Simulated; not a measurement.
Basis-set extrapolation for CH5AlClFOSi (`O[Si](F)([AlH2])CCl`) (PBE0-D4/def2-TZVP geometry, frozen core). Multiplicity 1, RHF reference.

```csv
,def2-TZVPP,def2-QZVPP
HF,-1205.672211,-1205.711668
MP2 correlation,-1.047048,-1.138199
CCSD(T) correlation,-1.137806,not run
```

Energies in hartree. Use E(X) = E(∞) + A·exp(−7.88·√X) for Hartree–Fock and E(X) = E(∞) + B·X^(−2.97) for correlation, with X = 3 and 4, and add CCSD(T) minus MP2 of the smaller set to the MP2 limit.

Question: What is the CCSD(T) energy at the basis-set limit?

Answer: HF limit: -1205.711668 + (-0.039457) × 0.13774 = -1205.71710. MP2 limit: -1.138199 + (-0.091151) × 0.74074 = -1.20572. Higher-order term: -1.137806 − (-1.047048) = -0.09076. Total: -1207.01358 hartree, 534.5 kJ/mol below CCSD(T)/def2-TZVPP.

Wall-clock times of runs on this molecule (11 atoms): PBE0-D4/def2-TZVPP single point, 6 s; CCSD(T)/def2-TZVPP single point, 7 min. They ran on 4 threads of Arm Neoverse V1. The hosts were shared, and the program was a development build.
